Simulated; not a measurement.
Kinetic energies: the exact non-interacting value of the Kohn-Sham orbitals and orbital-free approximations, in hartree. Species: N [He] 2s2 2p3; Sb [Kr] 4d10 5s2 5p3; Cn [Rn] 5f14 6d10 7s2; Cr21+ [He] 2s1; Re [Xe] 4f14 5d5 6s2. All-electron calculation, non-relativistic Kohn-Sham, exchange-only PBE, spin-polarised, spherical densities, point nucleus. Program: a radial shooting solver on a logarithmic mesh with Libxc functionals. Every spin shell is full or empty, so the densities are truly spherical. Functionals are evaluated on that one density, not self-consistently.

functional            N       Sb       Cn    Cr21+       Re
exact           54.3578  6312.75  40935.6  623.574  15783.7
Thomas-Fermi     49.359   5980.8    39244   561.52    15034
von Weizsacker   44.017   2606.2    12934   577.74   5714.8
TF + vW          93.376   8586.9    52178   1139.3    20749
TF + vW/9        54.250   6270.4    40681   625.71    15669
TF + vW/5        58.163   6502.0    41831   677.07    16177
LC94             54.408   6317.3    40953   624.52    15781
APBEK            54.453   6320.6    40957   624.21    15786
revAPBEK         54.800   6331.8    41004   629.24    15808
Perdew 92        54.260   6270.9    40684   625.84    15670
Thakkar          54.457   6276.5    40583   625.62    15659
Pearson          52.619   6255.5    40633   598.11    15644
LKT              78.756   7514.8    46679   963.75    18354
PG1              74.982   7256.7    45398   918.98    17788
DePristo-Kress   53.946   6306.9    40854   622.52    15748
Ernzerhof        55.030   6287.7    40753   643.26    15704

Run times: 5 timed runs behind this needed 0.05 to 0.29 s of wall time each (median 0.18 s), on one thread (processor not recorded).
